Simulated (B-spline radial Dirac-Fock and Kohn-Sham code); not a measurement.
Bk³⁺: photoemission with 400 eV photons

System: berkelium as Bk³⁺ in the configuration [Rn] 5f8.

These are calculated numbers from a B-spline atomic structure program; the model is a relativistic central-field model (Hartree-Slater potential of the initial state, Latter tail, multipole expansion of the photon field, Dirac-Fock thresholds). The asymmetry parameter β is from the dipole term alone. Kinetic energies are from the vacuum level. Open shells are spread statistically over j, without multiplet splitting.

The last column is dσ/dΩ = σ/(4π) · [1 + β P₂(cos θ)] at θ = 90° from the polarisation vector of linearly polarised light.

| subshell | electrons | binding (eV) | kinetic (eV) | σ (kb) | β | dσ/dΩ (kb/sr) |
| --- | --- | --- | --- | --- | --- | --- |
| 5p1/2 | 2 | 363.7 | 36.29 | 70.2 | 1.13 | 2.43 |
| 5p3/2 | 4 | 286.1 | 113.9 | 192 | -0.44 | 18.7 |
| 5d3/2 | 4 | 170.4 | 229.6 | 88.2 | -0.86 | 10.0 |
| 5d5/2 | 6 | 158.7 | 241.3 | 160 | -0.49 | 15.8 |
| 5f5/2 | 3.43 | 37.15 | 362.8 | 108 | 0.03 | 8.43 |
| 5f7/2 | 4.57 | 35.58 | 364.4 | 149 | 0.11 | 11.2 |
| 6s | 2 | 91.42 | 308.6 | 15.5 | 0.85 | 0.713 |
| 6p1/2 | 2 | 66.06 | 333.9 | 11.1 | 0.00 | 0.882 |
| 6p3/2 | 4 | 52.39 | 347.6 | 38.8 | 0.20 | 2.77 |

Branching ratios of the spin-orbit partners (statistical value in brackets): 5p 2.74 (2.00), 5d 1.81 (1.50), 5f 1.38 (1.33), 6p 3.49 (2.00).
